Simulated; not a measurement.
Worked example: Sn(CH3)(SH) + C3H8S → Sn(SH)2 + C4H10

Gas-phase species: Sn(CH3)(SH), singlet; C3H8S (2-propanethiol) `CC(C)S`, singlet; Sn(SH)2, singlet; C4H10 `CC(C)C`, singlet. The partners trade CH3 for SH: Sn–CH3 and C–SH bonds give way to Sn–SH and C–CH3.

Shapes, held fixed at every level: PBE0-D4/def2-TZVP. Flexible molecules stand in one conformer, not always the lowest. Programs: an electronic-structure code. Electronic energies: no zero-point or thermal term.

At CCSD(T)/def2-TZVPP; 1 Eh = 2625.50 kJ/mol:

```
    species   energy (Eh)
Sn(CH3)(SH)   -651.856818
      C3H8S   -516.649970
    Sn(SH)2  -1010.397739
      C4H10   -158.158425
```

Q: Work out ΔE of the reaction at this level.

A: 
1. Products less reactants: (-1010.397739) + (-158.158425) − [(-651.856818) + (-516.649970)] = -0.049376 Eh = -129.6 kJ/mol.

Other levels give -140.2 (HF/def2-TZVPP) to -131.6 kJ/mol (wB97X-V/def2-TZVPP). No measured value is set beside it here. For atoms past krypton def2 sets carry core potentials with scalar relativity. Outer-core shells of Sn are correlated, in sets that cover them unevenly.

Timing: 23 timed runs behind this (inputs of 5 to 14 atoms) took 1.4 to 93 s of wall time each (median 3.3 s), on 2 to 4 threads of AMD EPYC 7R13 or Intel Xeon 6975P-C (where recorded), plus one NVIDIA H100 GPU for one of the runs. Some hosts and some GPUs were shared with other jobs. The program was a development build.
